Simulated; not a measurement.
Reactions of C₃H₅FGe, SMILES `C#[C][GeH]([CH3])[F]`.

Isolated molecules relaxed with PBE0-D4/def2-TZVP; ΔE leaves out vibrations. CBS: MP2 limit from def2 TZ/QZ plus the TZ coupled-cluster correction, frozen cores. This one scheme is used for every species. def2 core potentials past Kr. For Ge, Te outer-core shells are correlated without core-valence functions, which leaves a few kJ/mol of doubt a bond. Scalar relativity is left out up to krypton. Each species was taken in one conformer, which may not be the lowest.

| reaction | CCSD/CBS(def2) (kJ/mol) | CCSD(T)/CBS(def2) (kJ/mol) |
| --- | --- | --- |
| `C#[C][GeH]([CH3])[F]` + CH₃OH → `C#COC` + `[CH3][GeH2][F]` | 110 | 110 |
| `C#[C][GeH]([CH3])[F]` + `N=C=O` → `[CH3][GeH]([F])[N]=C=O` + acetylene | -40 | -38 |
| `C#[C][GeH]([CH3])[F]` + H₂O → `[CH3][GeH]([OH])[F]` + acetylene | -25 | -24 |
| `C#[C][GeH]([CH3])[F]` + `CB(F)[SiH3]` → `C#C[SiH2]B(C)F` + `[CH3][GeH2][F]` | -14 | -14 |
| `C#[C][GeH]([CH3])[F]` + HCl → `[CH3][GeH]([F])[Cl]` + acetylene | -62 | -61 |
| `C#[C][GeH]([CH3])[F]` + `CN(C)C=O` → `C#[C][GeH2][F]` + dimethylacetamide | 33 | 33 |
| `C#[C][GeH]([CH3])[F]` + `BF` → `CBF` + `C#[C][GeH2][F]` | -12 | -11 |
| `C#[C][GeH]([CH3])[F]` + NH₃ → `[CH3][GeH]([NH2])[F]` + acetylene | -3 | -2 |
| `C#[C][GeH]([CH3])[F]` + `B[SiH2]C` → `[CH3][GeH2][F]` + `C#CB[SiH2]C` | -39 | -41 |
| `C#[C][GeH]([CH3])[F]` + `B[TeH]` → `B[Te]C` + `C#[C][GeH2][F]` | 35 | 33 |

Largest T1 diagnostic: 0.018, for `N=C=O`.

Wall times of runs on species here (2 to 15 atoms): PBE0-D4/def2-TZVP relaxation (24 runs), 0.65 s to 2.7 min each on 2 to 4 threads, plus one NVIDIA H100 GPU for one of the runs; PBE0-D4/def2-TZVP vibrational analysis (21 runs), 0.8 s to 5.4 min each on 2 to 4 threads, plus one NVIDIA H100 GPU for one of the runs. They ran on various AMD EPYC, Arm Neoverse and Intel Xeon processors (where recorded). Some hosts and some GPUs were shared, and the program was a development build.
